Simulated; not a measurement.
Input (RI-MP2/def2-TZVPPD):
A basis named .json is the Basis Set Exchange file of that set.

Input:
```yaml
crystal:
  periodic: [false, false, false]
  atoms:
    - {symbol: C, position_ang: [-1.07726718, 0.31070560, -0.28901821]}
    - {symbol: S, position_ang: [0.51175678, -0.09098563, 0.09072573]}
    - {symbol: H, position_ang: [-1.72450539, -0.40846356, 0.28249763]}
basis:
  gaussian:
    orbitals: def2-TZVPPD.json
    fitting: {mean_field: def2-universal-jkfit, correlation: def2-TZVPPD-RIFIT.json}
total_charge: -1
magnetization: {spin_polarized: false}
correlation: {method: mp2, electrons: outside_noble_gas}
```

Output:

```
Functional definition: HF
integrals: 0.02 GiB planned
221 factors; integrals over basis functions are off by at most 1.3e0 eV
270 factors; integrals over basis functions are off by at most 7.3e-1 eV
mean field: 0.13 GiB planned
mean field evaluation 1: about -11860.8992 eV, gradient 1.7e1 eV
mean field evaluation 2: about -11861.8343 eV, gradient 9.4e0 eV
mean field evaluation 4: about -11862.1108 eV, gradient 1.2e0 eV
mean field evaluation 8: about -11862.1271 eV, gradient 1.4e-6 eV
mean field -11862.12706014 eV, -435.9251290215 hartree, gradient 1.4e-6 eV, S^2 0.000000; 0 other end points of the search recorded, 0 dependent functions left out; unrestricted orbitals would lower it
6 core orbitals not correlated
reference -11862.12706014 eV, -435.9251290215 hartree; 6, 6 occupied and 93, 93 virtual orbitals, 270 factors
second order -9.12534065 eV of doubles, -0.00000000 eV of singles
Total energy: -11871.25240079 eV, -436.2604791051 hartree
```

It need not be the lowest isomer of its formula. Whether it binds its extra electron was not tested at this geometry.
